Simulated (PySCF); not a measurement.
# Distorted geometries of Tl(CH3)3

Tl(CH3)3 (singlet). PySCF 2.14.0, RKS r2SCAN, Tl def2-SVP with ECP60, C def2-SVP, H def2-SVP; non-relativistic Hamiltonian with scalar-relativistic core potentials where named; density fitting; no spin-orbit coupling. Relaxed geometry:

```xyz
13

Tl    0.0000    0.0000   -0.6228
C     2.2472    0.0000   -0.6382
H     2.5851    0.0000   -1.6865
H     2.6320    0.9012   -0.1399
H     2.6320   -0.9011   -0.1399
C    -1.1236    1.9461   -0.6382
H    -1.2926    2.2387   -1.6865
H    -2.0964    1.8288   -0.1399
H    -0.5356    2.7299   -0.1399
C    -1.1236   -1.9461   -0.6382
H    -1.2925   -2.2388   -1.6865
H    -0.5355   -2.7299   -0.1399
H    -2.0964   -1.8288   -0.1399
```

Q: Order these distorted geometries by energy above the relaxed one, lowest first.
A.
```xyz
13

Tl   -0.0730   -0.0778   -0.6807
C     2.1441    0.1425   -1.1288
H     2.8512   -0.2917   -1.5735
H     2.4461    0.8339   -0.0559
H     2.5967   -0.9253   -0.3299
C    -1.4303    2.2067   -0.6110
H    -1.3205    2.1969   -1.5019
H    -2.2223    1.7784   -0.0068
H    -0.2927    2.5105   -0.1221
C    -1.1664   -1.8949   -0.4021
H    -1.0998   -2.2312   -1.6977
H    -0.4530   -2.7166   -0.1725
H    -1.9802   -1.5314   -0.1535
```
B.
```xyz
13

Tl    0.1991    0.1272   -0.6025
C     2.2012   -0.1204   -0.6606
H     2.6879    0.0085   -1.7531
H     2.7280    1.0922   -0.0685
H     2.4933   -1.0075   -0.0898
C    -1.3195    1.9170   -0.6754
H    -1.2649    2.1744   -1.8339
H    -2.1034    1.8450    0.0718
H    -0.5134    2.7905   -0.2213
C    -1.1592   -1.9188   -0.6799
H    -1.2995   -2.2377   -1.7617
H    -0.4690   -2.8224   -0.0547
H    -2.1804   -1.8480   -0.1066
```
C.
```xyz
13

Tl    0.1989   -0.0168   -0.7985
C     1.9592   -0.0645   -0.7204
H     2.4453    0.0744   -1.9653
H     2.5013    1.2224   -0.1930
H     2.5972   -0.7748    0.0575
C    -0.9525    1.8465   -0.8549
H    -1.6062    2.3644   -1.8031
H    -2.3794    1.7517    0.3177
H    -0.4361    2.6752   -0.1980
C    -0.9237   -2.0237   -0.4729
H    -1.0752   -2.4915   -1.5592
H    -0.3804   -2.6587   -0.0202
H    -1.9483   -1.9046   -0.2259
```

A: B (3.32 eV), A (7.76 eV), C (8.60 eV).

Q: Which forces (eV/Å) act in the one that lies 8.60 eV up?

A: 
```
Tl  -13.31  -0.81   0.07
C    17.18   3.00   0.49
H    -0.88  -0.88   3.90
H    -1.50  -3.47  -1.55
H    -1.43   1.32  -2.57
C    -4.13   2.93   1.10
H     1.97  -1.49   2.61
H     2.79  -0.05  -2.34
H    -0.78  -1.23  -1.44
C    -3.62   4.68  -7.39
H     0.63   0.92   1.68
H     4.20  -5.06   4.26
H    -1.10   0.15   1.16
```
Forces carry noise of the integration grid, about 0.01 to 0.03 eV/Å.

No frequency check is given that shows the relaxed geometry to be a minimum.

Timing: 3 timed runs behind this (inputs of 13 atoms) took 8.6 to 76 s of wall time each, on 2 threads of Arm Neoverse V1. The hosts were shared with other jobs, which can slow a run.
